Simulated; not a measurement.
Ideal-gas functions of `O[CH2][ZnH]` at 298.15 K and 1 bar, from a frequency run at PBE0-D4/def2-TZVP.

Molar mass 97.43 g/mol, point group C1 (symmetry number 1), electronic degeneracy 1, moments of inertia 14.355, 135.306, 145.296 u Å². Harmonic wavenumbers (cm⁻¹, unscaled): 165, 273, 406, 451, 566, 676, 1027, 1129, 1244, 1373, 1462, 1878, 3006, 3079, 3883.

Use S(trans) = R[1.5 ln M + 2.5 ln T − 1.1517]; rotational temperatures θ = 24.2544 K / I; S(rot) = R[ln(√π/σ · √(T³/θAθBθC)) + 1.5]; for each mode x = 1.438777 ν̃/T, S = R[x/(eˣ − 1) − ln(1 − e⁻ˣ)] and H = RT x/(eˣ − 1); 1 cm⁻¹ = 0.0119627 kJ/mol; R = 8.31446 J/(mol·K).

Question: By hand: the entropy, in J/(mol·K).

Answer: Translation 166.0. Rotation: θ = 1.6896, 0.1793, 0.1669 K, giving 100.7. Vibration, mode by mode: 10.43, 6.60, 3.94, 3.32, 2.14, 1.41, 0.35, 0.23, 0.14, 0.08, 0.06, 0.01, 0.00, 0.00, 0.00, in all 28.7. Electronic 0.0. Sum 295.4 J/(mol·K).

Question: By hand: H − E and G − E in kJ/mol, counted from the electronic energy.

Answer: Zero-point energy ½ × 20618 × 0.0119627 = 123.3; thermal vibration 5.3; translation, rotation and pV give 4 RT = 9.9. H − E = 138.5 kJ/mol, and G − E = 138.5 − 298.15 × 295.4/1000 = 50.4 kJ/mol.

Vibration gives 10 % of the entropy. The sum counts one conformer and one mirror image; others add a mixing term.

Wall times of runs on this molecule (7 atoms): PBE0-D4/def2-TZVP relaxation, 22 s; PBE0-D4/def2-TZVP vibrational analysis, 85 s. They ran on 2 threads of Arm Neoverse V1. The hosts were shared, so the times are rough. The program was a development build.
